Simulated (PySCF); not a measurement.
Compound: C6H8O3.
SMILES with atom numbers: `[O:1]=[CH:2][O:3][C@@H:4]1[CH2:5][CH:6]=[CH:7][O:8][CH2:9]1` (hydrogens: H10 on C2; H11 on C4; H12, H13 on C5; H14 on C6; H15 on C7; H16, H17 on C9)

Structure used (PBE0-D3(BJ)/def2-SVP), in Å, numbered top down from 1:
```
atom  x, y, z in Å
O1     3.3903    1.2388   -0.3823
C2     3.0997    0.0968   -0.1801
O3     1.8756   -0.3806    0.0561
C4     0.7832    0.5391    0.0837
C5     0.1449    0.5423    1.4613
C6    -1.2445    1.0979    1.3641
C7    -1.8539    1.2807    0.1861
O8    -1.3396    0.9386   -1.0153
C9    -0.2222    0.0830   -0.9642
H10    3.8197   -0.7476   -0.1614
H11    1.1536    1.5417   -0.1755
H12    0.1448   -0.4889    1.8580
H13    0.7560    1.1419    2.1560
H14   -1.7685    1.4003    2.2725
H15   -2.8394    1.7417    0.0857
H16   -0.5474   -0.9473   -0.7270
H17    0.2312    0.0850   -1.9648
```

Linear response at wB97X-D/def2-SVPD (PySCF, frozen core in the response, non-relativistic). Geometry: PBE0-D3(BJ)/def2-SVP, one conformer, isolated molecule.

Static isotropic polarisability: 78.76 au (11.67 Å³), principal values 67.2, 76.7, 92.4 au.

**Question.** What is the polarisability at 1064 nm and at the sodium D line?

**Answer.** 79.36 au at 1064 nm (+0.8 %), 80.78 au at 589.3 nm (+2.6 %). The rise at 589.3 nm is 3.37 times that at 1064 nm; a pure ω² law gives 3.26. The lowest singlet lies at 207 nm, shorter than both wavelengths.

**Question.** What is the isotropic C6 coefficient between two such molecules, C6 = (3/π)∫α(iω)² dω?

**Answer.** 2791 au (Eh·bohr⁶) by a ten-point quadrature over imaginary frequencies, which is 1670 eV·Å⁶ or 161 J·nm⁶/mol.

**Question.** Which effective excitation energy ω̄ makes London's formula C6 = (3/4)α²ω̄ exact here?

**Answer.** ω̄ = 4·C6/(3α²) = 0.600 Eh = 16.3 eV. A one-pole form α(ω) = α/(1 − ω²/ω̄²) fitted to the 1064 nm value gives 13.4 eV.

**Question.** The lowest 6 singlets have (eV, f): 5.98, 0.002; 6.47, 0.046; 6.78, 0.174; 7.14, 0.011; 7.68, 0.003; 7.71, 0.003. What share of the static polarisability do they carry in the sum over states α = Σ f/ω²?

**Answer.** 3.89 au, 4.9 % of α; the largest term, 2.80 au, is that of the state at 6.78 eV. Their oscillator strengths add up to 0.24. Higher states carry the rest.

**Question.** How anisotropic is the static polarisability, by Δα² = ½[(α1 − α2)² + (α2 − α3)² + (α3 − α1)²]?

**Answer.** Δα = 22.1 au, or 0.28 of the isotropic value.

**Question.** What three-body coefficient follows from the one-pole estimate C9 = (3/4)·α·C6?

**Answer.** 165000 au. This is an estimate from the two numbers above, not a computed integral.

Note: wB97X-D ran without an empirical dispersion term, which enters the total energy and its gradient alone.

Cost: the TDDFT wB97X-D/def2-SVPD run behind this (17 atoms in its input) took 39 s on one thread of AMD EPYC 9R45, with a peak memory of 1.2 GiB. The host was shared with other jobs.
